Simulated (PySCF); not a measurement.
Compound: C5H6F4OS.
Cartesian coordinates in Å at the PBE0-D3(BJ)/def2-SVP level; atoms count from 1:
```
atom  x, y, z in Å
C1     2.6828    0.4280    0.0349
C2     1.6355   -0.5984    0.3456
F3     1.5159   -0.7638    1.6863
O4     0.4025   -0.1144   -0.1441
C5    -0.6350   -0.9397   -0.2932
S6    -0.6299   -2.5516   -0.0803
C7    -1.8456   -0.1581   -0.7225
C8    -2.2550    0.9313    0.2502
F9    -2.3409    0.4659    1.4963
F10   -3.4549    1.4094   -0.0915
F11   -1.4040    1.9558    0.2580
H12    2.7871    0.5517   -1.0515
H13    3.6460    0.1070    0.4533
H14    2.3976    1.3911    0.4808
H15    1.8241   -1.5886   -0.1010
H16   -2.6914   -0.8442   -0.8390
H17   -1.6441    0.3299   -1.6893
```

Computed with PBE0-D3(BJ)/def2-SVP geometry optimisation, gas phase in PySCF 2.14.0.

Take the most abundant isotopes and a rigid rotor. The values belong to one conformer with, in the numbering `[CH3:1][C@@H:2]([F:3])[O:4][C:5](=[S:6])[CH2:7][C:8]([F:9])([F:10])[F:11]`, C1–C2–O4–C5 164°, C2–O4–C5–S6 -5°, O4–C5–C7–C8 -59°.

Question: What are A, B and C (cm⁻¹)?

Answer: Ia = 380.77, Ib = 790.91, Ic = 986.07 u·Å²; 505379 MHz·u·Å²/I gives 1327, 639.0 and 512.5 MHz, that is A = 0.04427, B = 0.02131, C = 0.01710 cm⁻¹.

Question: Classify the top.

Answer: An asymmetric top: κ = (2 × 639.0 − 1327 − 512.5)/(1327 − 512.5) = -0.69.

Question: Is it planar, by Δ = Ic − Ia − Ib?

Answer: Not planar: Δ = Ic − Ia − Ib = -185.60 u·Å². For a rigid frame Δ = −2 Σ m c², so Σ m c² = 92.80 u·Å² lies off the ab plane: 7.78 from hydrogen and 85.02 from heavier atoms. The atom farthest from that plane is 1.88 Å away.

Question: List the rotational levels J(Ka,Kc) to J = 2 (K).

Answer: Above 0(0,0), as E/k:
J = 1: 1(0,1) 0.055, 1(1,1) 0.088, 1(1,0) 0.094
J = 2: 2(0,2) 0.165, 2(1,2) 0.193, 2(1,1) 0.211, 2(2,1) 0.310, 2(2,0) 0.311

Question: Which types of transition are allowed, and where do some lines up to J = 3 fall?

Answer: The dipole components are |μa| = 1.23 D, |μb| = 0.87 D, |μc| = 2.77 D. Intensities carry the squares of the components, which stand as 0.20 : 0.10 : 1.00 (a : b : c). Some lines, for components of 0.1 D or more:

```tsv
type	branch	J(Ka,Kc)	MHz	lower level (cm⁻¹)
a	Q	2(1,1) ← 2(1,2)	379	0.134
c	Q	2(1,2) ← 2(0,2)	578	0.115
c	Q	1(1,1) ← 1(0,1)	688	0.038
a	Q	3(1,2) ← 3(1,3)	758	0.243
b	Q	1(1,0) ← 1(0,1)	815	0.038
a	R	1(0,1) ← 0(0,0)	1152	0.000
b	Q	2(2,0) ← 2(1,1)	2081	0.147
a	R	2(0,2) ← 1(0,1)	2287	0.038
a	R	3(0,3) ← 2(0,2)	3393	0.115
c	Q	3(3,1) ← 3(2,1)	3689	0.333
b	Q	3(3,0) ← 3(2,1)	3690	0.333
b	Q	3(3,1) ← 3(2,2)	3767	0.331
b	R	3(1,3) ← 2(0,2)	3833	0.115
c	R	3(1,2) ← 2(0,2)	4591	0.115
b	R	3(2,1) ← 2(1,2)	5977	0.134
c	R	3(3,1) ← 2(2,1)	7221	0.216
```

Question: Estimate the classical rotational partition function at 25 K, 298.15 K and 500 K.

Answer: Point group C1, symmetry number σ = 1; q = (√π/σ)·√((kT/h)³/(ABC)), k/h = 20836.6 MHz/K: 32000 at 25 K, 1320000 at 298.15 K, 2860000 at 500 K.

Not checked by PBE0-D3(BJ)/def2-SVP frequencies. These are rigid-rotor constants of the computed structure; measured ground-state constants (B0) also hold zero-point vibration. A rigid rotor knows nothing of internal rotation, which can split or shift real lines.

Cost: the PBE0-D3(BJ)/def2-SVP geometry optimisation behind this (17 atoms in its input) took 3 min on one thread (processor not recorded).
